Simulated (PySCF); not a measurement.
Computed with ωB97X-D3(BJ)/def2-TZVP // PBE0-D3(BJ)/def2-TZVP (PySCF).

```python
import json, numpy as np
from pyscf import gto, dft
from fastk import lowrank_exchange
atoms = """
B      1.288388    -0.256697     0.373488
C      0.383470     0.800601     0.097898
B     -0.976672     0.907541    -0.291148
B     -0.293397    -0.612396    -0.070717
H      2.340850    -0.684097     0.680361
H     -1.941729     1.517359    -0.576297
H     -0.800911    -1.672309    -0.197129
"""
def scf(charge, spin, dm0=None):
    mol = gto.M(atom=atoms, basis='def2-tzvp', ecp={}, charge=charge, spin=spin, verbose=4, max_memory=3780)
    mf = dft.KS(mol, xc='wb97x-d3bj').density_fit(auxbasis="def2-universal-jkfit")
    mf.grids.level = 3
    mf.conv_tol = 1e-8
    mf.max_cycle = 60
    mf.kernel(dm0)
    if not mf.converged:
        mf = mf.newton().run(mf.mo_coeff, mf.mo_occ).undo_soscf()
    return mf
mf = scf(0, 0)
lowrank_exchange(mf)  # same exchange matrices as the stock routine, built faster for response steps
e, occ = np.ravel(mf.mo_energy), np.ravel(mf.mo_occ)
ev = 27.211386245988
occupied, empty = np.sort(e[occ > 0]) * ev, np.sort(e[occ == 0]) * ev
print("highest occupied levels (eV):", np.round(occupied[-6:], 3))
print("lowest empty levels (eV):", np.round(empty[:6], 3))
res = dict(converged=bool(mf.converged), energy=mf.e_tot, dispersion=float(mf.get_dispersion()) if mf.do_disp() else 0.0, nlc=bool(mf.do_nlc()), nao=mf.mol.nao, cycles=mf.cycles,
           occupied=occupied[-8:].tolist(), empty=empty[:8].tolist(), dipole=mf.dip_moment().tolist(), s2=float(mf.spin_square()[0]),
           mulliken=mf.mulliken_pop(verbose=3)[1].tolist(), meta_lowdin=mf.mulliken_meta(verbose=3)[1].tolist())
mf.grids = dft.gen_grid.Grids(mf.mol).set(level=1).build()  # coarser grid for the response steps
for singlet, n in ((True, 6), (False, 3)):
    td = mf.TDA(); td.singlet = singlet; td.nstates = n; td.conv_tol = 1e-4; td.kernel(); td.analyze(verbose=3)
    res["singlets" if singlet else "triplets"] = dict(e=(td.e * ev).tolist(), converged=np.ravel(td.converged).tolist(), f=td.oscillator_strength().tolist() if singlet else None)
dm = mf.make_rdm1()
res["vertical"] = []
for charge, spin in [(1, 1)]:
    ion = scf(charge, spin, np.array([dm / 2, dm / 2]) if dm.ndim == 2 else dm.sum(0))
    res["vertical"].append(dict(charge=charge, spin=spin, energy=ion.e_tot, converged=bool(ion.converged), s2=float(ion.spin_square()[0]), homo=float(np.ravel(ion.mo_energy)[np.ravel(ion.mo_occ) > 0].max() * ev)))
json.dump(res, open("result.json", "w"))
```

Output (fastk is a local helper that only speeds up exchange builds; the second block of atomic charges is the meta-Löwdin one):

```
nuclear repulsion = 69.4065228874269
number of shells = 56
number of NR pGTOs = 208
number of NR cGTOs = 142
basis = def2-tzvp
ecp = {}

******** <class 'pyscf.df.df_jk.DFRKS'> ********
method = DFRKS
initial guess = minao
damping factor = 0
level_shift factor = 0
DIIS = <class 'pyscf.scf.diis.CDIIS'>
diis_start_cycle = 1
diis_space = 8
diis_damp = 0
SCF conv_tol = 1e-08
SCF conv_tol_grad = None
SCF max_cycles = 60
direct_scf = False
XC library pyscf.dft.libxc version 7.1.2
    S. Lehtola, C. Steigemann, M. J. T. Oliveira, and M. A. L. Marques,  SoftwareX 7, 1–5 (2018)
XC functionals = wb97x-d3bj
    N. Mardirossian and M. Head-Gordon,  Phys. Chem. Chem. Phys. 16, 9904–9924 (2014)
radial grids:
    Treutler-Ahlrichs [JCP 102, 346 (1995); DOI:10.1063/1.469408] (M4) radial grids

becke partition: Becke, JCP 88, 2547 (1988); DOI:10.1063/1.454033
grids dens level: 3
symmetrized grids: False
small_rho_cutoff = 0
Initial guess from minao.
tot grids = 85680
******** <class 'pyscf.df.df.DF'> ********
auxbasis = def2-universal-jkfit
Create RSH-DF object <pyscf.df.df.DF object at 0x5bf9fb00090> for omega=0.3
******** <class 'pyscf.df.df.DF'> ********
auxbasis = auxmol.basis = def2-universal-jkfit
Calc dispersion correction with DFTD3.
Parameters: xc=wb97x, version=d3bj, atm=False
init E= -115.331592749408
  HOMO = -0.244565545525635  LUMO = -0.0707670773133273  gap/eV = 4.72930
cycle= 1 E= -114.463684627387  delta_E= 0.868  |g|= 0.256  |ddm|= 2.08
  HOMO = -0.338995639321404  LUMO = 0.0126163905372785  gap/eV = 9.56785
cycle= 2 E= -114.483965267783  delta_E= -0.0203  |g|= 0.166  |ddm|= 0.369
  HOMO = -0.352470324223273  LUMO = 0.00519614006443447  gap/eV = 9.73260
cycle= 3 E= -114.490856103787  delta_E= -0.00689  |g|= 0.0545  |ddm|= 0.136
  HOMO = -0.355251425054036  LUMO = 0.00628695669430002  gap/eV = 9.83796
cycle= 4 E= -114.49176687937  delta_E= -0.000911  |g|= 0.00745  |ddm|= 0.054
  HOMO = -0.353218650135865  LUMO = 0.00715424595913561  gap/eV = 9.80625
cycle= 5 E= -114.491784926135  delta_E= -1.8e-05  |g|= 0.00195  |ddm|= 0.00886
  HOMO = -0.353583032244497  LUMO = 0.00708887096698163  gap/eV = 9.81438
cycle= 6 E= -114.491786425066  delta_E= -1.5e-06  |g|= 0.000339  |ddm|= 0.00247
  HOMO = -0.353625181103837  LUMO = 0.0070787419667262  gap/eV = 9.81525
cycle= 7 E= -114.491786521543  delta_E= -9.65e-08  |g|= 6.5e-05  |ddm|= 0.00107
  HOMO = -0.353616196345293  LUMO = 0.00709588427346475  gap/eV = 9.81548
cycle= 8 E= -114.491786525968  delta_E= -4.43e-09  |g|= 1.62e-05  |ddm|= 0.000211
  HOMO = -0.353619131993238  LUMO = 0.00709295150511124  gap/eV = 9.81548
Extra cycle  E= -114.491786526188  delta_E= -2.19e-10  |g|= 7.07e-06  |ddm|= 4.27e-05
converged SCF energy = -114.491786526188
highest occupied levels (eV): [-15.836 -15.133 -13.831 -12.229 -11.73   -9.622]
lowest empty levels (eV): [0.193 1.572 1.725 3.29  3.371 3.384]
Calc dispersion correction with DFTD3.
Parameters: xc=wb97x, version=d3bj, atm=False
Dipole moment(X, Y, Z, Debye): -0.19276, -0.40339, -0.04802
 ** Mulliken atomic charges  **
charge of    0B =     -0.04735
charge of    1C =      0.02552
charge of    2B =     -0.04735
charge of    3B =     -0.15924
charge of    4H =      0.07577
charge of    5H =      0.07576
charge of    6H =      0.07689
 ** Mulliken atomic charges  **
charge of    0B =      0.00645
charge of    1C =     -0.11166
charge of    2B =      0.00642
charge of    3B =     -0.08429
charge of    4H =      0.05324
charge of    5H =      0.05323
charge of    6H =      0.07661
tot grids = 28136

******** <class 'pyscf.tdscf.rks.TDA'> for <class 'pyscf.df.df_jk.DFRKS'> ********
nstates = 6 singlet
deg_eia_thresh = 1.000e-03
wfnsym = None
conv_tol = 0.0001
eigh lindep = 1e-12
eigh level_shift = 0
eigh max_cycle = 100

Excitation energies (eV)
[3.74131798 4.93683638 5.58484277 6.32557909 7.23532782 7.45739766]

** Singlet excitation energies and oscillator strengths **
Excited State   1:      3.74132 eV    331.39 nm  f=0.0008
Excited State   2:      4.93684 eV    251.14 nm  f=0.0000
Excited State   3:      5.58484 eV    222.00 nm  f=0.0037
Excited State   4:      6.32558 eV    196.00 nm  f=0.0000
Excited State   5:      7.23533 eV    171.36 nm  f=0.0270
Excited State   6:      7.45740 eV    166.26 nm  f=0.2690

******** <class 'pyscf.tdscf.rks.TDA'> for <class 'pyscf.df.df_jk.DFRKS'> ********
nstates = 3 triplet
deg_eia_thresh = 1.000e-03
wfnsym = None
conv_tol = 0.0001
eigh lindep = 1e-12
eigh level_shift = 0
eigh max_cycle = 100

Excitation energies (eV)
[3.34600867 4.53559898 4.78261732]

** Triplet excitation energies and oscillator strengths **
Excited State   1:      3.34601 eV    370.54 nm  f=0.0000
Excited State   2:      4.53560 eV    273.36 nm  f=0.0000
Excited State   3:      4.78262 eV    259.24 nm  f=0.0000

nuclear repulsion = 69.4065228874269
number of shells = 56
number of NR pGTOs = 208
number of NR cGTOs = 142
basis = def2-tzvp
ecp = {}

******** <class 'pyscf.df.df_jk.DFUKS'> ********
method = DFUKS
initial guess = minao
damping factor = 0
level_shift factor = 0
DIIS = <class 'pyscf.scf.diis.CDIIS'>
diis_start_cycle = 1
diis_space = 8
diis_damp = 0
SCF conv_tol = 1e-08
SCF conv_tol_grad = None
SCF max_cycles = 60
direct_scf = False
number electrons alpha = 12  beta = 11
XC library pyscf.dft.libxc version 7.1.2
    S. Lehtola, C. Steigemann, M. J. T. Oliveira, and M. A. L. Marques,  SoftwareX 7, 1–5 (2018)
XC functionals = wb97x-d3bj
    N. Mardirossian and M. Head-Gordon,  Phys. Chem. Chem. Phys. 16, 9904–9924 (2014)
radial grids:
    Treutler-Ahlrichs [JCP 102, 346 (1995); DOI:10.1063/1.469408] (M4) radial grids

becke partition: Becke, JCP 88, 2547 (1988); DOI:10.1063/1.454033
grids dens level: 3
symmetrized grids: False
small_rho_cutoff = 0
tot grids = 85680
******** <class 'pyscf.df.df.DF'> ********
auxbasis = def2-universal-jkfit
Create RSH-DF object <pyscf.df.df.DF object at 0x5bf7a36bbd0> for omega=0.3
******** <class 'pyscf.df.df.DF'> ********
auxbasis = auxmol.basis = def2-universal-jkfit
Calc dispersion correction with DFTD3.
Parameters: xc=wb97x, version=d3bj, atm=False
init E= -114.491786526188
  alpha nocc = 12  HOMO = -0.353618247855337  LUMO = 0.00709468437718286
  beta  nocc = 11  HOMO = -0.431056751498029  LUMO = -0.353618247855337

WARN: HOMO -0.353618247855337 >= LUMO -0.353618247855337

cycle= 1 E= -114.099692215886  delta_E= 0.392  |g|= 0.205  |ddm|= 0.393
  alpha nocc = 12  HOMO = -0.709683471888283  LUMO = -0.275805585936421
  beta  nocc = 11  HOMO = -0.750870975016031  LUMO = -0.431070738384808
  HOMO = -0.709683471888  LUMO = -0.431070738385  gap/eV = 7.58144
cycle= 2 E= -114.131742865207  delta_E= -0.0321  |g|= 0.0942  |ddm|= 0.28
  alpha nocc = 12  HOMO = -0.654324617873304  LUMO = -0.235024328377733
  beta  nocc = 11  HOMO = -0.695722174749859  LUMO = -0.367757731782664
  HOMO = -0.654324617873  LUMO = -0.367757731783  gap/eV = 7.79788
cycle= 3 E= -114.13659011398  delta_E= -0.00485  |g|= 0.0159  |ddm|= 0.0846
  alpha nocc = 12  HOMO = -0.650108483233375  LUMO = -0.227817163717262
  beta  nocc = 11  HOMO = -0.689409362047506  LUMO = -0.359121318099973
  HOMO = -0.650108483233  LUMO = -0.3591213181  gap/eV = 7.91816
cycle= 4 E= -114.136859929987  delta_E= -0.00027  |g|= 0.00882  |ddm|= 0.0318
  alpha nocc = 12  HOMO = -0.650545901699708  LUMO = -0.227999791054952
  beta  nocc = 11  HOMO = -0.690699835004941  LUMO = -0.357907300247419
  HOMO = -0.6505459017  LUMO = -0.357907300247  gap/eV = 7.96310
cycle= 5 E= -114.136937401221  delta_E= -7.75e-05  |g|= 0.00491  |ddm|= 0.0103
  alpha nocc = 12  HOMO = -0.651069955107353  LUMO = -0.227938197583597
  beta  nocc = 11  HOMO = -0.690099085489671  LUMO = -0.357373627294933
  HOMO = -0.651069955107  LUMO = -0.357373627295  gap/eV = 7.99188
cycle= 6 E= -114.136971694985  delta_E= -3.43e-05  |g|= 0.00187  |ddm|= 0.00681
  alpha nocc = 12  HOMO = -0.651516334896598  LUMO = -0.227844459454921
  beta  nocc = 11  HOMO = -0.690469196431272  LUMO = -0.357243573723874
  HOMO = -0.651516334897  LUMO = -0.357243573724  gap/eV = 8.00757
cycle= 7 E= -114.136981613691  delta_E= -9.92e-06  |g|= 0.000629  |ddm|= 0.0044
  alpha nocc = 12  HOMO = -0.65161008600268  LUMO = -0.227870281865872
  beta  nocc = 11  HOMO = -0.690572543130398  LUMO = -0.357198602699778
  HOMO = -0.651610086003  LUMO = -0.3571986027  gap/eV = 8.01134
cycle= 8 E= -114.136982955322  delta_E= -1.34e-06  |g|= 0.000201  |ddm|= 0.00195
  alpha nocc = 12  HOMO = -0.651595659990676  LUMO = -0.227830913001959
  beta  nocc = 11  HOMO = -0.690588421316237  LUMO = -0.357193222124266
  HOMO = -0.651595659991  LUMO = -0.357193222124  gap/eV = 8.01110
cycle= 9 E= -114.136983086506  delta_E= -1.31e-07  |g|= 6.51e-05  |ddm|= 0.000519
  alpha nocc = 12  HOMO = -0.651588609388313  LUMO = -0.227823477892159
  beta  nocc = 11  HOMO = -0.690597716179806  LUMO = -0.357189091486344
  HOMO = -0.651588609388  LUMO = -0.357189091486  gap/eV = 8.01102
cycle= 10 E= -114.13698310122  delta_E= -1.47e-08  |g|= 1.91e-05  |ddm|= 0.000176
  alpha nocc = 12  HOMO = -0.651590786937934  LUMO = -0.227823721573134
  beta  nocc = 11  HOMO = -0.690602419379603  LUMO = -0.357189865759651
  HOMO = -0.651590786938  LUMO = -0.35718986576  gap/eV = 8.01106
cycle= 11 E= -114.136983102498  delta_E= -1.28e-09  |g|= 7.17e-06  |ddm|= 5.08e-05
  alpha nocc = 12  HOMO = -0.651591472590535  LUMO = -0.227824306581613
  beta  nocc = 11  HOMO = -0.690603203193878  LUMO = -0.3571904113623
  HOMO = -0.651591472591  LUMO = -0.357190411362  gap/eV = 8.01106
Extra cycle  E= -114.136983102612  delta_E= -1.14e-10  |g|= 4.45e-06  |ddm|= 1.18e-05
converged SCF energy = -114.136983102612  <S^2> = 0.76275505  2S+1 = 2.0127146
```

Cost: roughly 70 core-seconds.
